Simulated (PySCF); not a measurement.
Identify the unknown among the candidates.

All candidates are C7H13FO2.

| technique | computed result |
| --- | --- |
| 1H NMR | chemical shifts (computed TMS as zero) by class: 4.77 (1 H), 3.21 (6 H), 2.04 (3 H), 1.54 (3 H) ppm [GIAO PBE0/pcSseg-1] |
| Rotational structure | rotational constants A, B, C: 1.801, 0.870, 0.801 GHz [PBE0-D3(BJ)/def2-SVP] |
| Dipole | 1.05 D [PBE0/def2-SVPD] |
| 13C NMR | chemical shifts (computed TMS as zero) by class: 160.7 (1 C), 117.0 (1 C), 101.0 (1 C), 54.2 (2 C), 17.0 (1 C), 10.5 (1 C) ppm [GIAO PBE0/pcSseg-1] |
| Valence photoelectron | vertical ionisation energy: 8.77 eV [ΔSCF PBE0/def2-SVPD] |
| UV, strongest line | among the 10 lowest singlet transitions: S3 at 6.86 eV (181 nm, f = 0.336) [TDDFT PBE0/def2-SVPD] |
| UV, first state | lowest singlet excitation: 6.33 eV (196 nm, f = 0.001) [TDDFT PBE0/def2-SVPD] |
| Triplet | lowest triplet excitation (Tamm–Dancoff): 4.16 eV [TDA PBE0/def2-SVPD] |

The electronic properties come from PySCF, for the isolated species, density fitting. Levels stand in brackets. The structure is a single PBE0-D3(BJ)/def2-SVP conformer in the gas phase; no vibrational or solvent corrections. Each NMR value is the plain mean over a class of atoms that symmetry, rotation or inversion makes alike.

Task: Which candidate is it?
A. `CCO[C@@H]1C[C@@H]1[C@@H](F)OC`
B. `CCO[C@@H]1C[C@H]1[C@@H](F)OC`
C. `COC(OC)/C(C)=C(/C)F`
D. `COC[C@@](F)(OC)C1CC1`
E. `C[C@H](F)C(=O)OC(C)(C)C`

Result: C. It is `COC(OC)/C(C)=C(/C)F`. Numbering: `[CH3:1][O:2][CH:3]([O:4][CH3:5])/[C:6]([CH3:7])=[C:8](/[CH3:9])[F:10]`. Its formula, C7H13FO2, gives 1 degree of unsaturation: 0 rings and 1 π bond in the structure found. 7 carbons fall into 6 classes; from least to most shielded: vinylic C–F carbon [C8] (160.7 ppm), fully substituted alkene carbon [C6] (117.0 ppm), sp3 carbon bearing two oxygens [C3] (101.0 ppm), methoxy carbon [C1/C5] (54.2 ppm, 2 C, up to 2.5 ppm apart in this geometry), allylic carbon [C9] (17.0 ppm), allylic carbon [C7] (10.5 ppm). Hydrogen classes from least to most shielded: 1 H on an sp3 carbon bearing two oxygens, C3 (4.77 ppm), 6 H on 2 methoxy carbons, C1/C5 (3.21 ppm, a mean of values up to 1.0 ppm apart in this geometry), 3 H on an allylic carbon, C9 (2.04 ppm), 3 H on an allylic carbon, C7 (1.54 ppm, a mean of values up to 0.9 ppm apart in this geometry). The first electron is taken from the HOMO, whose largest Löwdin shares are 0.32 on the fully substituted alkene carbon, 0.28 on the vinylic C–F carbon, 0.12 on the vinyl fluorine and 0.07 on an allylic carbon. The optimised geometry has point group C1 and is an asymmetric top.

The others, at the same levels:
- `C[C@H](F)C(=O)OC(C)(C)C` fails: it has 5 carbon classes against 6; its computed 13C shifts are 176.8 (1 C), 87.7 (1 C), 79.5 (1 C), 28.2 (3 C), 21.1 (1 C) ppm, 1H shifts are 4.67 (1 H), 1.51 (9 H), 1.49 (3 H) ppm and lowest singlet excitation is 5.77 eV (215 nm, f = 0.001) (against 6.33 eV).
- `COC[C@@](F)(OC)C1CC1` fails: it has 7 carbon classes against 6; its computed 13C shifts are 116.5 (1 C), 73.8 (1 C), 60.5 (1 C), 48.9 (1 C), 14.0 (1 C), 3.8 (1 C), 2.7 (1 C) ppm, 1H shifts are 3.48 (3 H), 3.43 (3 H), 3.17 (1 H), 2.95 (1 H), 1.84 (1 H), 1.06 (1 H), 0.53 (1 H), 0.49 (1 H), 0.13 (1 H) ppm and lowest singlet excitation is 7.12 eV (174 nm, f = 0.015) (against 6.33 eV).
- `CCO[C@@H]1C[C@H]1[C@@H](F)OC` fails: it has 7 carbon classes against 6; its computed 13C shifts are 112.3 (1 C), 68.8 (1 C), 56.5 (1 C), 53.1 (1 C), 24.3 (1 C), 15.3 (1 C), 8.3 (1 C) ppm, 1H shifts are 5.06 (1 H), 3.71 (1 H), 3.50 (3 H), 3.42 (1 H), 2.82 (1 H), 1.29 (3 H), 0.74 (1 H), 0.74 (1 H), 0.67 (1 H) ppm and lowest singlet excitation is 6.87 eV (180 nm, f = 0.013) (against 6.33 eV).
- `CCO[C@@H]1C[C@@H]1[C@@H](F)OC` fails: it has 7 carbon classes against 6; its computed 13C shifts are 114.1 (1 C), 69.3 (1 C), 58.2 (1 C), 55.9 (1 C), 23.6 (1 C), 16.4 (1 C), 8.3 (1 C) ppm, 1H shifts are 4.44 (1 H), 3.80 (1 H), 3.43 (3 H), 3.18 (1 H), 2.63 (1 H), 1.18 (3 H), 0.90 (1 H), 0.79 (1 H), 0.62 (1 H) ppm and lowest singlet excitation is 6.82 eV (182 nm, f = 0.012) (against 6.33 eV).

Each candidate is one conformer, not necessarily the lowest. Dipoles, sizes and rotational constants follow the conformer. The torsions of the flexible species, by atom-mapped SMILES:
- `[CH3:1][O:2][CH:3]([O:4][CH3:5])/[C:6]([CH3:7])=[C:8](/[CH3:9])[F:10]`: C1–O2–C3–O4 -165°, O2–C3–O4–C5 64°, O2–C3–C6–C7 66°
- `[CH3:1][C@H:2]([F:3])[C:4](=[O:5])[O:6][C:7]([CH3:8])([CH3:9])[CH3:10]`: C1–C2–C4–O5 -63°, C2–C4–O6–C7 180°, C4–O6–C7–C8 -62°
- `[CH3:1][O:2][CH2:3][C@@:4]([F:5])([O:6][CH3:7])[CH:8]1[CH2:9][CH2:10]1`: C1–O2–C3–C4 -78°, O2–C3–C4–F5 60°, C3–C4–O6–C7 177°, C3–C4–C8–C9 -52°
- `[CH3:1][CH2:2][O:3][C@@H:4]1[CH2:5][C@H:6]1[C@@H:7]([F:8])[O:9][CH3:10]`: C1–C2–O3–C4 -71°, C2–O3–C4–C5 165°, C5–C6–C7–F8 32°, C6–C7–O9–C10 171°
- `[CH3:1][CH2:2][O:3][C@@H:4]1[CH2:5][C@@H:6]1[C@@H:7]([F:8])[O:9][CH3:10]`: C1–C2–O3–C4 -79°, C2–O3–C4–C5 174°, C5–C6–C7–F8 69°, C6–C7–O9–C10 173°

Wall-clock times with 23 atoms in the input: PBE0/pcSseg-1 NMR shielding (5 runs), 49 to 99 s each; PBE0-D3(BJ)/def2-SVP geometry optimisation, 4.5 min; TDDFT PBE0/def2-SVPD (5 runs), 5 to 13 min each. They ran on one thread of various Arm Neoverse processors. This isn't a like-for-like benchmark. The hosts were shared, so the times are rough.
